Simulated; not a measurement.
Al2(mu-OMe)2(Cl)4 (C₂H₆Al₂Cl₄O₂), SMILES C[O][Al]([Cl])[Cl].C[O][Al]([Cl])[Cl] (of the two monomers; the molecule is their bridged dimer), neutral, multiplicity 1. Atoms are numbered in the order given.

```xyz
16

Al     0.0000     0.0000     1.3891
Al     0.0000     0.0000    -1.3891
O     -1.0626    -0.5567     0.0000
C     -2.0974    -1.5342     0.0000
H     -1.9997    -2.1681     0.8927
H     -3.0775    -1.0369     0.0000
H     -1.9997    -2.1681    -0.8927
Cl     0.6777    -1.6689     2.4684
Cl    -0.6777     1.6689     2.4684
O      1.0626     0.5567     0.0000
C      2.0974     1.5342     0.0000
H      1.9997     2.1681    -0.8927
H      1.9997     2.1681     0.8927
H      3.0775     1.0369     0.0000
Cl     0.6777    -1.6689    -2.4684
Cl    -0.6777     1.6689    -2.4684
```

Geometry: PBE0-D3(BJ)/def2-SVP. The isomer is the one that the SMILES or the coordinates give; other isomers of the formula were not compared. The values are those of a single conformer.

Two levels are set side by side: PBE-D3(BJ)/def2-SVP and PBE0-D3(BJ)/def2-SVP. Each level has its own optimised geometry; the coordinates shown are those of the second. Differences are taken from unrounded values.

```
quantity              PBE0-D3(BJ)  PBE-D3(BJ)  PBE-D3(BJ) minus PBE0-D3(BJ)
--------------------  -----------  ----------  ----------------------------
mean bond length (Å)        1.645       1.658                         0.014
bond Al1–Al2 (Å)            2.778       2.804                         0.026
bond Al1–O3 (Å)             1.835       1.853                         0.018
bond Al1–Cl8 (Å)            2.100       2.113                         0.014
bond Al1–Cl9 (Å)            2.100       2.113                         0.014
bond Al1–O10 (Å)            1.835       1.853                         0.018
bond Al2–O3 (Å)             1.835       1.853                         0.018
bond Al2–O10 (Å)            1.835       1.853                         0.018
bond Al2–Cl15 (Å)           2.100       2.113                         0.014
bond Al2–Cl16 (Å)           2.100       2.113                         0.014
bond O3–C4 (Å)              1.424       1.438                         0.015
bond O10–C11 (Å)            1.424       1.438                         0.015
bond C4–H5 (Å)              1.099       1.108                         0.009
bond C4–H6 (Å)              1.099       1.108                         0.009
bond C4–H7 (Å)              1.099       1.108                         0.009
bond C11–H12 (Å)            1.099       1.108                         0.009
bond C11–H13 (Å)            1.099       1.108                         0.009
```

Exact exchange shortens and stiffens bonds; PBE has none. Differences between two approximate levels are no errors against the true value.
